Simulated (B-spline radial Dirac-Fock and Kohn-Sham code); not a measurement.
Pa³⁺ 5f5/2: cross section and angular parameters

System: Pa³⁺ in the configuration [Rn] 5f2; threshold 30.74 eV (orbital energy of the model). Model: Dirac-Hartree-Slater photoionisation with a Latter tail; cross sections with all multipoles, angular parameters from the dipole term and its interference with E2. Program: a radial B-spline solver.

Input of the calculation (task.json; shells as n, l, electrons):

```json
{"items": [{
  "Z": 91,
  "q": 3,
  "cfg": [[1, 0, 2], [2, 0, 2], [2, 1, 6], [3, 0, 2], [3, 1, 6], [3, 2, 10], [4, 0, 2], [4, 1, 6], [4, 2, 10], [4, 3, 14], [5, 0, 2], [5, 1, 6], [5, 2, 10], [5, 3, 2], [6, 0, 2], [6, 1, 6]],
  "A": 231,
  "rrms": 5.6995,
  "do": "xps",
  "hv": [59.6, 67.1, 95.5, 102.0, 150, 174.0, 191.0, 200, 232.0, 293.0, 392.0, 647.0, 663.0, 703.0, 836.0, 927.0, 1000, 1190.0, 1253.6, 2000, 2400.0, 2600.0, 2960.0, 2984.4, 3860.0, 5414.7, 7100.0, 9251.7, 10300.0, 12600.0]
}]}
```

Launch: `python xray2_run.py task.json out`

For linearly polarised light dσ/dΩ = σ/(4π) [1 + β P₂(cos θ) + (δ + γ cos²θ) sin θ cos φ], with θ from the polarisation vector and φ the angle between the beam and the projection of the electron momentum on the plane normal to the polarisation.

```
hν (eV)   σ (kb)       β       γ       δ
   59.6     2150   0.449  -0.002   0.006
   67.1     1740   0.447  -0.003   0.006
   95.5      647   0.561  -0.010   0.009
    102      504   0.608  -0.013   0.010
    150     56.0   1.222  -0.091   0.025
    174     14.5   1.716  -0.244   0.063
    191     5.62   1.481  -0.446   0.117
    200     4.21   0.624  -0.479   0.128
    232     6.97  -0.964  -0.098   0.029
    293     17.3  -0.265   0.017  -0.008
    392     23.2   0.233   0.007  -0.010
    647     15.9   0.706  -0.022   0.005
    663     15.3   0.723  -0.022   0.006
    703     14.0   0.762  -0.022   0.009
    836     10.4   0.864  -0.017   0.017
    927     8.53   0.915  -0.008   0.023
   1000     7.30   0.949   0.001   0.027
   1190     4.97   1.014   0.032   0.037
 1253.6     4.40   1.030   0.045   0.041
   2000     1.30   1.111   0.227   0.076
   2400    0.766   1.116   0.332   0.093
   2600    0.602   1.113   0.385   0.101
   2960    0.403   1.105   0.477   0.116
 2984.4    0.392   1.104   0.483   0.117
   3860    0.170   1.070   0.693   0.151
 5414.7   0.0523   0.997   1.004   0.210
   7100        ?       ?       ?       ?
 9251.7  0.00695   0.842   1.523   0.347
  10300  0.00455   0.808   1.625   0.382
  12600  0.00202   0.744   1.813   0.456
```

Question: Give the values at 7100 eV.

Answer: σ = 0.0193 kb, β = 0.922, γ = 1.267, δ = 0.272.
